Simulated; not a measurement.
Relaxation of a periodic cell of 29 atoms, H$_{18}$CO$_{10}$ (contents 8 H2O + 1 HCOOH, density as packed 1.04 g/cm³ with natural masses), to a largest force component of 0.3 eV/Å in at most 15 steps.

Computed with an electronic-structure code, DFT PBE, scalar-relativistic, plane waves, PAW. Settings: accuracy low, cutoff 420 eV, k mesh 1x1x1, fermi-dirac smearing 0.05 eV, no spin polarisation.

```xyz
29
Lattice="6.7166 0.0000 0.0000 0.0000 6.7166 0.0000 0.0000 0.0000 6.7166" Properties=species:S:1:pos:R:3
O 5.330 4.235 2.025
H 5.711 4.537 1.188
H 5.128 3.301 1.867
O 0.401 2.151 4.114
H 0.396 3.027 3.701
H 1.278 1.798 3.906
O 4.701 0.288 0.729
H 4.888 -0.571 0.322
H 4.596 0.886 -0.026
O 1.095 4.816 5.687
H 1.220 5.377 4.908
H 0.766 3.980 5.324
O 5.144 3.473 5.965
H 4.179 3.385 5.956
H 5.413 3.190 5.079
O 0.022 1.981 1.796
H 0.057 2.682 1.128
H 0.000 1.164 1.276
O 3.690 2.243 3.313
H 2.937 2.153 3.916
H 4.445 2.391 3.901
O 2.091 2.920 0.918
H 1.976 3.661 0.306
H 2.152 2.145 0.340
O 2.579 6.882 2.233
C 1.612 5.948 2.364
O 1.800 4.786 2.653
H 3.426 6.423 2.416
H 0.635 6.406 2.169
```

Task: Where does it end, and by what steps?

Result: It did not converge within its limit. Limits of this set-up: coarse k mesh, low accuracy level. After 14 steps the energy has fallen by 4.354 eV; H8 moved furthest, 1.49 Å.

```csv
step,energy less start (eV),largest force component (eV/Å),accepted
0,0.0000,2.251,yes
1,-0.8076,1.376,yes
2,-1.3756,2.867,yes
3,-1.9374,1.568,yes
4,-2.2965,1.168,yes
5,-2.6677,0.977,yes
6,-2.9071,1.409,yes
7,-3.1532,1.091,yes
8,-3.3948,0.874,yes
9,-3.6312,0.643,yes
10,-3.8268,0.458,yes
11,-4.0087,0.567,yes
12,-4.1483,0.570,yes
13,-4.2695,0.854,yes
14,-4.3540,0.714,yes
```

```xyz
29
Lattice="6.7166 0.0000 0.0000 0.0000 6.7166 0.0000 0.0000 0.0000 6.7166" Properties=species:S:1:pos:R:3
O 5.139 4.416 2.008
H 5.260 4.052 1.104
H 4.797 3.634 2.520
O 0.244 2.955 4.330
H 0.646 3.694 3.787
H 0.087 2.274 3.608
O 5.523 0.346 0.210
H 6.173 -0.163 -0.323
H 5.287 1.170 -0.271
O 0.626 5.153 5.939
H 1.254 5.323 5.192
H 0.107 4.400 5.569
O 4.698 2.926 6.227
H 3.717 3.005 6.389
H 4.887 3.321 5.357
O 0.293 1.446 2.139
H 0.962 1.915 1.598
H -0.347 1.051 1.480
O 3.676 2.459 3.274
H 3.019 3.130 3.578
H 3.920 1.943 4.062
O 2.004 2.929 0.119
H 1.624 3.847 0.017
H 1.589 2.461 -0.640
O 3.023 5.834 1.695
C 2.121 5.662 2.604
O 2.249 4.946 3.620
H 3.903 5.291 1.881
H 1.183 6.238 2.402
```

The run took 16 s on 1 thread of Intel(R) Xeon(R) 6975P-C (Granite Rapids) (shared host), peak memory 0.42 GiB.
